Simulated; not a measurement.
A set of 12 reactions (ligand exchange), with CCSD(T)/CBS values in kJ/mol:

| reaction | ΔE |
| --- | --- |
| `C[SiH2]BCl` + `O[SiH3]` → `C[SiH2]BO[SiH3]` + HCl | -34.4 |
| `[SiH3]C1C=C1` + `OBCO` → `OCBO[SiH3]` + `C1=CC1` | -84.0 |
| `O[C](F)(F)[AlH2]` + `O[SiH](O)Br` → `O[SiH](Br)[O][AlH2]` + `OC(F)F` | -197.4 |
| `N[SiH](O)[SbH2]` + HCl → `N[SiH](O)Cl` + `[SbH3]` | -85.0 |
| `CN(C)B[SiH3]` + `C[SiH2]O` → `C[SiH2]OB[SiH3]` + `CNC` | 29.0 |
| `[SiH3][CH2][GaH][SH]` + `N=C(O)CO` → `OC/C(O)=N\[SiH3]` + `[CH3][GaH][SH]` | -38.3 |
| `[OH][GeH]([F])[S][SiH3]` + `NB[SeH]` → `[SiH3]NB[SeH]` + `[OH][GeH]([F])[SH]` | 19.5 |
| `BN1B[SiH2]1` + `CN[SiH2]F` → `BN(C)[SiH2]F` + `B1N[SiH2]1` | -49.0 |
| `CSC(F)[SiH3]` + `CC(C)=N` → `CC(C)=N[SiH3]` + `CSCF` | -44.0 |
| `[SiH3][Al]1[O][SiH2]1` + `CCB(O)S` → `CCB(S)O[SiH3]` + `[O]1[AlH][SiH2]1` | -71.1 |
| `B[Si](O)(F)F` + `CNCN` → `BN(C)CN` + `O[SiH](F)F` | -186.8 |
| `[AlH2][NH][SiH2][GeH3]` + `N[SiH](F)Cl` → `F[SiH](Cl)[NH][GeH3]` + `[AlH2][NH][SiH3]` | 3.3 |

Calculated with an electronic-structure code (gas phase, PBE0-D4/def2-TZVP geometries, no zero-point term in ΔE). CBS: MP2 limit from def2 TZ/QZ plus the TZ coupled-cluster correction, frozen cores. This one scheme is used for every species. DFT in def2-TZVPP. B3LYP here is the variant with VWN-RPA as its local correlation; programs differ in this. def2 core potentials past Kr. For Br, Ga, Ge, Sb, Se outer-core shells are correlated without core-valence functions, which leaves a few kJ/mol of doubt a bond. Scalar relativity is left out up to krypton. Each species was taken in one conformer, which may not be the lowest.

Problem. Give the mean, mean absolute and largest difference (level minus CCSD(T)/CBS, kJ/mol) for: PBE0-D4, ωB97X-V, ωB97M-V, B2PLYP, PBE, B3LYP, HF/def2-TZVPP, MP2/def2-TZVPP, SCS-MP2/def2-TZVPP, HF/def2-QZVPP, MP2/def2-QZVPP, HF/CBS(def2), MP2/CBS(def2), CCSD/CBS(def2). (Estimate.)

Solution. The calculation gave: 
```json
{"level": "PBE0-D4", "mean": "5.4", "mean absolute": "5.5", "largest": "18.6"}
{"level": "ωB97X-V", "mean": "-0.2", "mean absolute": "3.1", "largest": "-7.4"}
{"level": "ωB97M-V", "mean": "-1.2", "mean absolute": "2.8", "largest": "-8.8"}
{"level": "B2PLYP", "mean": "-3.1", "mean absolute": "3.7", "largest": "-7.5"}
{"level": "PBE", "mean": "8.8", "mean absolute": "9.1", "largest": "31.3"}
{"level": "B3LYP", "mean": "-1.4", "mean absolute": "5.3", "largest": "-9.4"}
{"level": "HF/def2-TZVPP", "mean": "-12.0", "mean absolute": "18.2", "largest": "-28.4"}
{"level": "MP2/def2-TZVPP", "mean": "-3.6", "mean absolute": "4.5", "largest": "-10.3"}
{"level": "SCS-MP2/def2-TZVPP", "mean": "-5.5", "mean absolute": "5.9", "largest": "-13.0"}
{"level": "HF/def2-QZVPP", "mean": "-13.0", "mean absolute": "19.2", "largest": "-29.3"}
{"level": "MP2/def2-QZVPP", "mean": "-2.9", "mean absolute": "4.1", "largest": "-9.4"}
{"level": "HF/CBS(def2)", "mean": "-13.1", "mean absolute": "19.3", "largest": "-29.4"}
{"level": "MP2/CBS(def2)", "mean": "-1.7", "mean absolute": "3.9", "largest": "-9.4"}
{"level": "CCSD/CBS(def2)", "mean": "-1.3", "mean absolute": "2.5", "largest": "-4.4"}
```

The largest T1 diagnostic in the set is 0.016, for `[SiH3][Al]1[O][SiH2]1` (customary mark 0.02).

CCSD(T)/CBS is a level of theory with its own doubt, and the functionals carry their triple-zeta basis error, so these figures describe this set and don't rank the functionals.

Wall times of runs on species here (2 to 15 atoms): PBE0-D4/def2-TZVPP single point (47 runs), 0.2 to 13 s each on 2 to 4 threads, plus one NVIDIA H100 GPU for 2 of the runs; CCSD(T)/def2-QZVPP single point (3 runs), 0.95 to 12 s each on 2 threads, plus one NVIDIA H100 GPU for one of the runs; B97M-V/def2-TZVPP single point (32 runs), 0.7 to 75 s each on 2 to 4 threads; MP2/def2-QZVPP single point (43 runs), 4 to 62 s each on 2 to 4 threads, plus one NVIDIA H100 GPU for 2 of the runs; PBE0-D4/def2-TZVP relaxation (47 runs), 0.65 to 88 s each on 2 to 4 threads, plus one NVIDIA H100 GPU for 2 of the runs; PBE0-D4/def2-TZVP vibrational analysis (32 runs), 1.5 s to 4.8 min each on 2 to 4 threads. They ran on various AMD EPYC, Arm Neoverse and Intel Xeon processors (where recorded). Some hosts and some GPUs were shared with other jobs. The program was a development build.
